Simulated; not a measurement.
`C=[N][AlH2]` + `CCO` → `CC[O][AlH2]` + `C=N` at 400 K and 1 bar (ligand exchange at the Al–N bond).

Computed with an electronic-structure code on PBE0-D4/def2-TZVP structures; ΔE is electronic, products minus reactants. CCSD(T)/CBS adds triple-zeta CCSD(T) − MP2 to the extrapolated MP2 energy (def2 sets, frozen cores). This one scheme is used for every species. One conformer a species, not always the lowest.

```json
{"species": "`C=[N][AlH2]`", "CCSD(T)/CBS energy (Eh)": "-337.15304", "H − E (kJ/mol)": "136.8", "S (J/(mol·K))": "301.9"}
{"species": "`CCO`", "CCSD(T)/CBS energy (Eh)": "-154.88256", "H − E (kJ/mol)": "231.6", "S (J/(mol·K))": "290.7"}
{"species": "`CC[O][AlH2]`", "CCSD(T)/CBS energy (Eh)": "-397.53493", "H − E (kJ/mol)": "250.2", "S (J/(mol·K))": "359.8"}
{"species": "`C=N`", "CCSD(T)/CBS energy (Eh)": "-94.52360", "H − E (kJ/mol)": "119.4", "S (J/(mol·K))": "238.9"}
```

H − E and S are ideal-gas, rigid-rotor, harmonic terms from PBE0-D4/def2-TZVP, for one conformer and one mirror image of each species. 1 Eh = 2625.50 kJ/mol, R = 8.31446 J/(mol·K).

Problem. By hand: ΔE, ΔH, ΔS and ΔG.

Solution. ΔE = (-397.53493) + (-94.52360) − (-337.15304) − (-154.88256) = -0.02293 Eh = -60.2 kJ/mol. Δ(H − E) = 250.2 + 119.4 − 136.8 − 231.6 = 1.2, so ΔH = -59.0 kJ/mol. ΔS = 359.8 + 238.9 − 301.9 − 290.7 = 6.1 J/(mol·K). ΔG = -59.0 − 400 × (6.1)/1000 = -61.4 kJ/mol.

Problem. By hand: the equilibrium constant, and the temperature at which ΔG would vanish if ΔH and ΔS stayed fixed.

Solution. log₁₀ K = −ΔG/(RT ln 10) = 8.0. ΔH and −TΔS have one sign here, so there is no such temperature.

The number of gas molecules stays the same, so ΔS is small and ΔH decides. A doubt of 5 kJ/mol in ΔE shifts log₁₀ K by 0.7 here. Other conformers and mirror images would add mixing entropy, several J/(mol·K) or more a flexible species. Modes under 60 cm⁻¹, often nearly free rotors, make the harmonic entropy too high. These are equilibria of isolated gas molecules and say nothing of rates. Largest T1 diagnostic: 0.015 (customary marks: 0.02 for closed shells, 0.045 for open ones).

ΔS is within the doubt of such terms, so its sign, and with it that verdict, could turn.

Wall times of runs on species here (5 to 11 atoms): PBE0-D4/def2-TZVP relaxation (4 runs), 8.5 to 45 s each; PBE0-D4/def2-TZVP vibrational analysis (4 runs), 11 s to 3.3 min each. They ran on 2 threads of Arm Neoverse V1 (where recorded). Some hosts were shared, and the program was a development build.
